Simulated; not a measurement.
Problem. Bk4+, configuration [Rn] 5f7. Method: Dirac Kohn-Sham, BLYP, spin-unpolarised, spherical densities, finite nucleus; open shells fill j = l - 1/2 first; Fermi nuclear charge, rms radius 5.82 fm (estimated from 0.836 A^(1/3) + 0.57 fm); computed with a radial shooting solver on a logarithmic mesh with Libxc functionals.

Spin-orbit splittings of the eigenvalues, e(l+1/2) - e(l-1/2), with zeta = 2 splitting/(2l+1) and mean radii in bohr:

| shell | occ. | splitting (eV) | zeta (eV) | <r> j=l-1/2 | <r> j=l+1/2 |
|---|---|---|---|---|---|
| 2p | 6 | 4997 | 3331 | 0.04176 | 0.05270 |
| 3p | 6 | 1167 | 778.2 | 0.1271 | 0.1467 |
| 3d | 10 | 229.4 | 91.76 | 0.1260 | 0.1317 |
| 4p | 6 | 312.5 | 208.3 | 0.2909 | 0.3288 |
| 4d | 10 | 56.36 | 22.54 | 0.3234 | 0.3344 |
| 4f | 14 | 15.34 | 4.381 | 0.3189 | 0.3243 |
| 5p | 6 | 78.86 | 52.57 | 0.6213 | 0.7010 |
| 5d | 10 | 11.81 | 4.725 | 0.7709 | 0.7981 |
| 5f | 7 | ? | ? | 1.107 | 1.133 |
| 6p | 6 | 13.88 | 9.250 | 1.429 | 1.644 |
| 6d | 0 | 1.277 | 0.5108 | 2.159 | 2.237 |

Estimate the 5f splitting.

Solution. 1.676 eV (zeta = 0.4787 eV).

Timing: the run behind this took 0.19 s of wall time on one thread (processor not recorded).
